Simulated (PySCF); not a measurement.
**Substituent chemical shifts**

Parent skeleton `[CH3:1][CH2:2][CH2:3][SiH:4]([NH2:5])[NH:6][CH3:7]`; one hydrogen on atom 3 is replaced by X. Hydrogens on one atom are averaged.

PySCF calculation with shielding tensors at PBE0/pcSseg-1 (GIAO) and geometry from GFN2-xTB; in vacuum, no relativistic terms, averaged over atoms made equivalent by symmetry, fast rotation or ring inversion, one conformer.

δ = σ(ref) − σ, references computed at the same level: 13C (186.93 ppm), 29Si (349.16 ppm), 1H (31.72 ppm) against TMS; 15N (267.73 ppm) vs NH3.

Known members:
```
      X    C1    C2    C3    Si4    N5    N6    C7  H(C1)  H(C2)
     CN  17.2  23.3  18.1  -26.8  24.8  29.8  31.2   1.28   1.52
   C2H5  17.7  28.3  33.0  -14.2  23.7  33.4  31.5   1.18   1.44
      F  14.5  27.7  94.4  -24.9   9.6  21.2  30.6   1.20   1.60
  CH2OH  15.0  19.6  37.0  -15.5  18.2  23.0  30.8   0.98   1.58
ethynyl  13.7  27.0  20.3  -23.9  25.1  29.1  30.8   1.20   1.66
```

Four more derivatives gave (δ, ppm):
```tsv
compound	C1	C2	C3	Si4	N5	N6	C7	H(C1)	H(C2)
1	17.2	32.2	27.5	-16.2	7.5	18.4	29.4	1.08	1.41
2	12.1	22.5	75.9	-32.1	19.5	36.2	29.4	1.13	1.73
3	15.8	20.2	38.5	-25.1	19.5	38.1	30.0	1.05	1.71
4	10.7	28.5	69.6	-30.0	28.2	35.9	29.5	1.01	1.77
```

Problem. Their substituents are CH3, CHF2, OCH3, OSiH3. Which is which?

Solution. 1: X = CH3 (CC[C@@H](C)[Si@H](N)NC); 2: X = OCH3 (CC[C@@H](OC)[Si@H](N)NC); 3: X = CHF2 (CC[C@@H](C(F)F)[Si@@H](N)NC); 4: X = OSiH3 (CC[C@@H](O[SiH3])[Si@@H](N)NC).

Experimental scales use liquid or dissolved standards, which lie at an offset from isolated NH3 (liquid NH3: subtract about 20 ppm).

Run times: 9 timed runs behind this (PBE0/pcSseg-1 NMR shielding; inputs of 21 to 27 atoms) took 74 s to 2.4 min of wall time each (median 1.8 min), on one thread of Arm Neoverse N1. The hosts were shared with other jobs.
